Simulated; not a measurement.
Question: Excited configurations of Bk II: one electron is placed in a higher orbital outside [Rn] 5f9. The ground configuration is [Rn] 5f9 7s1. All-electron calculation, scalar-relativistic Kohn-Sham, PBE, spin-polarised, spherical densities, point nucleus; open shells are filled with parallel spins first (spin-orbit coupling, left out, can overturn this in heavy ions). Program: a radial shooting solver on a logarithmic mesh with Libxc functionals. Excitation = E - E(ground); binding = E(ion) - E, where the ion is the core of charge +2; n* = 2/sqrt(2 binding) in atomic units, and the quantum defect is n - n*.

outer orbital  excitation (eV)  binding (eV)     n*  quantum defect  eigenvalue (eV)  <r> (bohr)
6d                       2.693         9.808  2.356           3.644           -6.356       3.077
6f                       8.882         3.619  3.878           2.122           -2.614       8.548
7d                       7.749         4.752  3.384           3.616           -3.635       7.657
7f                      10.054         2.447  4.716           2.284           -1.870       14.60

Estimate the row for 7p.

Answer: excitation (eV) 4.304; binding (eV) 8.197; n* 2.577; quantum defect 4.423; eigenvalue (eV) -6.261; <r> (bohr) 4.870. The Delta-SCF ionisation energy is 12.501 eV (NIST Atomic Spectra Database: 11.9 eV, semi-empirical). Self-interaction in the functional shifts the binding energies and quantum defects, so they are the method's values and not measured ones. Open shells are spherical and high-spin; term and fine-structure splittings are not resolved. Spin-orbit splitting is averaged out at the scalar-relativistic level.

Time and hardware: 7 timed runs behind this took 0.51 to 0.67 s of wall time each (median 0.54 s), on one thread (processor not recorded).
